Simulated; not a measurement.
Values are calculated unless marked as measured or tabulated.
Ionisation of the californium ion Cf2+, [Rn] 5f10, to Cf3+, [Rn] 5f9, under several functionals. Scalar-relativistic Kohn-Sham, spin-polarised, spherical densities, point nucleus; open shells are filled with parallel spins first (spin-orbit coupling, left out, can overturn this in heavy ions); a radial shooting solver on a logarithmic mesh with Libxc functionals.

functional	E(Cf2+) (hartree)	Exc (hartree)	IE (eV)	-e(HOMO) (eV)	<r> HOMO (bohr)	IE error (eV)
XLYP	-32947.9984	-532.8604	23.868	16.960	1.204	+1.468
exchange-only LDA	-32918.6287	-503.6669	22.523	15.672	1.207	+0.123
BLYP	-32946.5032	-531.3807	23.839	16.925	1.203	+1.439
LDA (Slater exchange, Perdew-Zunger correlation)	-32929.1118	-514.2433	24.400	17.440	1.197	+2.000
B86b exchange with PBE correlation	-32947.0891	-532.0088	24.004	17.067	1.198	+1.604
RPBE	-32946.0135	-530.9619	23.920	16.985	1.199	+1.520

NIST Atomic Spectra Database: 22.4 eV (semi-empirical). Closest: exchange-only LDA. The Delta-SCF values span 1.88 eV, the total energies 29.37 hartree. The highest occupied level is 5f. Open shells are spherical and high-spin; term and fine-structure splittings are not resolved. Spin-orbit splitting is averaged out at the scalar-relativistic level.

Run times: 12 timed runs behind this took 0.37 to 0.43 s of wall time each (median 0.4 s), on one thread (processor not recorded).
